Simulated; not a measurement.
Input for Ga(H)2(OH)(OH2) (GaH5O2), SMILES O.[OH][GaH2] (of its parts, which are bonded in the computed structure), neutral, multiplicity 1, B3LYP-D3(BJ)/def2-SVP.

Input:
```yaml
crystal:
  periodic: [false, false, false]
  atoms:
    - {symbol: Ga, position_ang: [0.41656463, -0.25467346, -0.15776082]}
    - {symbol: H, position_ang: [0.96035076, -1.31071298, 0.81969540]}
    - {symbol: H, position_ang: [1.35740774, 0.55176317, -1.07460389]}
    - {symbol: O, position_ang: [-1.24858980, -0.42067316, -0.68012387]}
    - {symbol: H, position_ang: [-1.68801690, -0.99015235, -1.30179309]}
    - {symbol: O, position_ang: [-0.27840473, 1.22704297, 1.16412796]}
    - {symbol: H, position_ang: [-1.20282510, 1.17588372, 0.88355883]}
    - {symbol: H, position_ang: [-0.12446372, 2.01713737, 1.69169548]}
basis:
  gaussian:
    orbitals: def2-SVP
hamiltonian:
  xc: b3lyp
  dispersion: d3bj
relax: {f_tol: 0.002, max_steps: 200}
```

It prints:

```
WARN dft: RAYON_NUM_THREADS=1 ignored (pool sized by the plan → 1); use --threads N
Functional definition: B3LYP
integrals: 0.04 GiB planned
893 factors; integrals over basis functions are off by at most 2.9e-4 eV
mean field: 0.31 GiB planned
mean field evaluation 1: about -56537.1902 eV, gradient 7.1e1 eV
mean field evaluation 2: about -56516.3021 eV, gradient 1.3e2 eV
mean field evaluation 4: about -56545.4476 eV, gradient 7.7e0 eV
mean field evaluation 8: about -56545.5415 eV, gradient 6.8e-2 eV
mean field -56545.54148922 eV, -2078.0103217841 hartree, gradient 2.7e-5 eV, S^2 0.000000; 0 other end points of the search recorded, 0 dependent functions left out
the calculation of the forces begins
reference -56545.54172669 eV, -2078.0103305109 hartree; 26, 26 occupied and 59, 59 virtual orbitals, 893 factors
relax step   1: F+E_penalty+E_count = -56545.72511401 eV  Δ(F+E_penalty+E_count) = +0.000e0 eV  max|allowed force component| = 1.768e0 eV/Å  Δτ_max = 0.0000 Å  (23 SCF iters, accepted)
these checks for a lower state are left out or cut short: starts, cluster_reference, orbital_swaps, neighbouring_geometries, increment
integrals: 0.04 GiB planned
893 factors; integrals over basis functions are off by at most 4.4e-4 eV
mean field: 0.31 GiB planned
mean field evaluation 16: about -56545.6913 eV, gradient 1.9e-1 eV
mean field -56545.69011054 eV, -2078.0157835171 hartree, gradient 9.4e-6 eV, S^2 0.000000; 0 other end points of the search recorded, 0 dependent functions left out
the calculation of the forces begins
reference -56545.69034930 eV, -2078.0157922912 hartree; 26, 26 occupied and 59, 59 virtual orbitals, 893 factors
relax step   2: F+E_penalty+E_count = -56545.87503499 eV  Δ(F+E_penalty+E_count) = -1.499e-1 eV  max|allowed force component| = 1.173e0 eV/Å  Δτ_max = 0.1950 Å  (27 SCF iters, accepted)
these checks for a lower state are left out or cut short: starts, cluster_reference, orbital_swaps, neighbouring_geometries, increment
integrals: 0.04 GiB planned
893 factors; integrals over basis functions are off by at most 4.3e-4 eV
mean field: 0.31 GiB planned
mean field -56545.75254148 eV, -2078.0180778116 hartree, gradient 2.1e-5 eV, S^2 0.000000; 0 other end points of the search recorded, 0 dependent functions left out
the calculation of the forces begins
reference -56545.75278040 eV, -2078.0180865917 hartree; 26, 26 occupied and 59, 59 virtual orbitals, 893 factors
relax step   3: F+E_penalty+E_count = -56545.93657803 eV  Δ(F+E_penalty+E_count) = -6.154e-2 eV  max|allowed force component| = 3.949e-1 eV/Å  Δτ_max = 0.0665 Å  (26 SCF iters, accepted)
these checks for a lower state are left out or cut short: starts, cluster_reference, orbital_swaps, neighbouring_geometries, increment
integrals: 0.04 GiB planned
893 factors; integrals over basis functions are off by at most 4.5e-4 eV
mean field: 0.31 GiB planned
mean field evaluation 32: about -56545.8418 eV, gradient 2.8e-2 eV
mean field -56545.84176892 eV, -2078.0213568597 hartree, gradient 4.5e-5 eV, S^2 0.000000; 0 other end points of the search recorded, 0 dependent functions left out
the calculation of the forces begins
reference -56545.84200552 eV, -2078.0213655544 hartree; 26, 26 occupied and 59, 59 virtual orbitals, 893 factors
relax step   4: F+E_penalty+E_count = -56546.02788860 eV  Δ(F+E_penalty+E_count) = -9.131e-2 eV  max|allowed force component| = 7.036e-1 eV/Å  Δτ_max = 0.2000 Å  (29 SCF iters, accepted)
these checks for a lower state are left out or cut short: starts, cluster_reference, orbital_swaps, neighbouring_geometries, increment
integrals: 0.04 GiB planned
893 factors; integrals over basis functions are off by at most 4.7e-4 eV
mean field: 0.31 GiB planned
mean field -56545.87460771 eV, -2078.0225636629 hartree, gradient 9.9e-6 eV, S^2 0.000000; 0 other end points of the search recorded, 0 dependent functions left out
the calculation of the forces begins
reference -56545.87484384 eV, -2078.0225723404 hartree; 26, 26 occupied and 59, 59 virtual orbitals, 893 factors
relax step   5: F+E_penalty+E_count = -56546.06286976 eV  Δ(F+E_penalty+E_count) = -3.498e-2 eV  max|allowed force component| = 9.415e-1 eV/Å  Δτ_max = 0.1939 Å  (27 SCF iters, accepted)
these checks for a lower state are left out or cut short: starts, cluster_reference, orbital_swaps, neighbouring_geometries, increment
integrals: 0.04 GiB planned
893 factors; integrals over basis functions are off by at most 5.5e-4 eV
mean field: 0.31 GiB planned
mean field -56545.90881228 eV, -2078.0238206576 hartree, gradient 2.7e-5 eV, S^2 0.000000; 0 other end points of the search recorded, 0 dependent functions left out
the calculation of the forces begins
reference -56545.90904611 eV, -2078.0238292509 hartree; 26, 26 occupied and 59, 59 virtual orbitals, 893 factors
relax step   6: F+E_penalty+E_count = -56546.09895016 eV  Δ(F+E_penalty+E_count) = -3.608e-2 eV  max|allowed force component| = 3.103e-1 eV/Å  Δτ_max = 0.1607 Å  (26 SCF iters, accepted)
these checks for a lower state are left out or cut short: starts, cluster_reference, orbital_swaps, neighbouring_geometries, increment
integrals: 0.04 GiB planned
893 factors; integrals over basis functions are off by at most 4.9e-4 eV
mean field: 0.31 GiB planned
mean field -56545.93233957 eV, -2078.0246852698 hartree, gradient 1.5e-5 eV, S^2 0.000000; 0 other end points of the search recorded, 0 dependent functions left out
the calculation of the forces begins
reference -56545.93257368 eV, -2078.0246938730 hartree; 26, 26 occupied and 59, 59 virtual orbitals, 893 factors
relax step   7: F+E_penalty+E_count = -56546.12324299 eV  Δ(F+E_penalty+E_count) = -2.429e-2 eV  max|allowed force component| = 1.124e-1 eV/Å  Δτ_max = 0.1126 Å  (28 SCF iters, accepted)
these checks for a lower state are left out or cut short: starts, cluster_reference, orbital_swaps, neighbouring_geometries, increment
integrals: 0.04 GiB planned
893 factors; integrals over basis functions are off by at most 4.0e-4 eV
mean field: 0.31 GiB planned
mean field -56545.92465633 eV, -2078.0244029159 hartree, gradient 2.5e-5 eV, S^2 0.000000; 0 other end points of the search recorded, 0 dependent functions left out
the calculation of the forces begins
reference -56545.92489132 eV, -2078.0244115514 hartree; 26, 26 occupied and 59, 59 virtual orbitals, 893 factors
relax step   8: F+E_penalty+E_count = -56546.11560820 eV  Δ(F+E_penalty+E_count) = +7.635e-3 eV  max|allowed force component| = 9.362e-1 eV/Å  Δτ_max = 0.0720 Å  (27 SCF iters, rejected (line search))
these checks for a lower state are left out or cut short: starts, cluster_reference, orbital_swaps, neighbouring_geometries, increment
integrals: 0.04 GiB planned
893 factors; integrals over basis functions are off by at most 4.3e-4 eV
mean field: 0.31 GiB planned
mean field evaluation 64: about -56545.9364 eV, gradient 2.6e-2 eV
mean field -56545.93856539 eV, -2078.0249140645 hartree, gradient 4.6e-5 eV, S^2 0.000000; 0 other end points of the search recorded, 0 dependent functions left out
the calculation of the forces begins
reference -56545.93879955 eV, -2078.0249226695 hartree; 26, 26 occupied and 59, 59 virtual orbitals, 893 factors
relax step   9: F+E_penalty+E_count = -56546.12926367 eV  Δ(F+E_penalty+E_count) = -6.021e-3 eV  max|allowed force component| = 5.997e-2 eV/Å  Δτ_max = 0.0360 Å  (24 SCF iters, accepted)
these checks for a lower state are left out or cut short: starts, cluster_reference, orbital_swaps, neighbouring_geometries, increment
integrals: 0.04 GiB planned
893 factors; integrals over basis functions are off by at most 4.4e-4 eV
mean field: 0.31 GiB planned
mean field -56545.94001604 eV, -2078.0249673746 hartree, gradient 5.4e-5 eV, S^2 0.000000; 0 other end points of the search recorded, 0 dependent functions left out
the calculation of the forces begins
reference -56545.94025032 eV, -2078.0249759844 hartree; 26, 26 occupied and 59, 59 virtual orbitals, 893 factors
relax step  10: F+E_penalty+E_count = -56546.13051552 eV  Δ(F+E_penalty+E_count) = -1.252e-3 eV  max|allowed force component| = 2.552e-1 eV/Å  Δτ_max = 0.0482 Å  (24 SCF iters, accepted)
these checks for a lower state are left out or cut short: starts, cluster_reference, orbital_swaps, neighbouring_geometries, increment
integrals: 0.04 GiB planned
893 factors; integrals over basis functions are off by at most 4.2e-4 eV
mean field: 0.31 GiB planned
mean field -56545.94121175 eV, -2078.0250113163 hartree, gradient 4.3e-5 eV, S^2 0.000000; 0 other end points of the search recorded, 0 dependent functions left out
the calculation of the forces begins
reference -56545.94144583 eV, -2078.0250199186 hartree; 26, 26 occupied and 59, 59 virtual orbitals, 893 factors
relax step  11: F+E_penalty+E_count = -56546.13176860 eV  Δ(F+E_penalty+E_count) = -1.253e-3 eV  max|allowed force component| = 1.690e-2 eV/Å  Δτ_max = 0.0111 Å  (24 SCF iters, accepted)
these checks for a lower state are left out or cut short: starts, cluster_reference, orbital_swaps, neighbouring_geometries, increment
integrals: 0.04 GiB planned
893 factors; integrals over basis functions are off by at most 4.2e-4 eV
mean field: 0.31 GiB planned
mean field -56545.94127320 eV, -2078.0250135743 hartree, gradient 7.2e-5 eV, S^2 0.000000; 0 other end points of the search recorded, 0 dependent functions left out
the calculation of the forces begins
reference -56545.94150730 eV, -2078.0250221774 hartree; 26, 26 occupied and 59, 59 virtual orbitals, 893 factors
relax step  12: F+E_penalty+E_count = -56546.13180623 eV  Δ(F+E_penalty+E_count) = -3.763e-5 eV  max|allowed force component| = 4.431e-3 eV/Å  Δτ_max = 0.0028 Å  (19 SCF iters, accepted)
these checks for a lower state are left out or cut short: starts, cluster_reference, orbital_swaps, neighbouring_geometries, increment
integrals: 0.04 GiB planned
893 factors; integrals over basis functions are off by at most 4.2e-4 eV
mean field: 0.31 GiB planned
mean field -56545.94133056 eV, -2078.0250156825 hartree, gradient 7.6e-5 eV, S^2 0.000000; 0 other end points of the search recorded, 0 dependent functions left out
the calculation of the forces begins
reference -56545.94156472 eV, -2078.0250242876 hartree; 26, 26 occupied and 59, 59 virtual orbitals, 893 factors
relax step  13: F+E_penalty+E_count = -56546.13180832 eV  Δ(F+E_penalty+E_count) = -2.093e-6 eV  max|allowed force component| = 4.998e-3 eV/Å  Δτ_max = 0.0031 Å  (18 SCF iters, accepted)
these checks for a lower state are left out or cut short: starts, cluster_reference, orbital_swaps, neighbouring_geometries, increment
integrals: 0.04 GiB planned
893 factors; integrals over basis functions are off by at most 4.2e-4 eV
mean field: 0.31 GiB planned
mean field -56545.94132107 eV, -2078.0250153338 hartree, gradient 2.6e-5 eV, S^2 0.000000; 0 other end points of the search recorded, 0 dependent functions left out
the calculation of the forces begins
reference -56545.94155522 eV, -2078.0250239385 hartree; 26, 26 occupied and 59, 59 virtual orbitals, 893 factors
relax step  14: F+E_penalty+E_count = -56546.13181427 eV  Δ(F+E_penalty+E_count) = -5.943e-6 eV  max|allowed force component| = 8.211e-4 eV/Å  Δτ_max = 0.0009 Å  (18 SCF iters, accepted)
integrals: 0.04 GiB planned
893 factors; integrals over basis functions are off by at most 4.2e-4 eV
mean field: 0.31 GiB planned
mean field evaluation 96: about -56545.9365 eV, gradient 1.0e0 eV
mean field -56545.94132107 eV, -2078.0250153338 hartree, gradient 2.6e-5 eV, S^2 0.000000; 1 other end points of the search recorded, 0 dependent functions left out
the calculation of the forces begins
reference -56545.94155522 eV, -2078.0250239385 hartree; 26, 26 occupied and 59, 59 virtual orbitals, 893 factors
Total energy: -56546.13204841 eV, -2078.0320244342 hartree
Atom 0 at     0.525810    -0.227501    -0.134012 Å, force    -0.000159     0.000169    -0.000645 eV/Å
Atom 1 at     0.886979    -1.545194     0.636147 Å, force    -0.000134    -0.000061     0.000239 eV/Å
Atom 2 at     1.490585     0.775215    -0.858943 Å, force    -0.000110    -0.000161     0.000139 eV/Å
Atom 3 at    -1.220313    -0.113887    -0.768697 Å, force     0.000077    -0.000015     0.000286 eV/Å
Atom 4 at    -1.721734    -0.938412    -0.777963 Å, force     0.000457     0.000180     0.000064 eV/Å
Atom 5 at    -0.405945     1.089471     1.312951 Å, force     0.000295     0.000532    -0.000437 eV/Å
Atom 6 at    -1.195524     0.933476     0.729905 Å, force    -0.000029     0.000177     0.000227 eV/Å
Atom 7 at    -0.167834     2.022448     1.205408 Å, force    -0.000396    -0.000821     0.000128 eV/Å
Dipole moment:    -0.175711     0.223159     0.183504 e Å
```

The calculation finished and met its thresholds.

Cost: roughly 30 core-seconds.
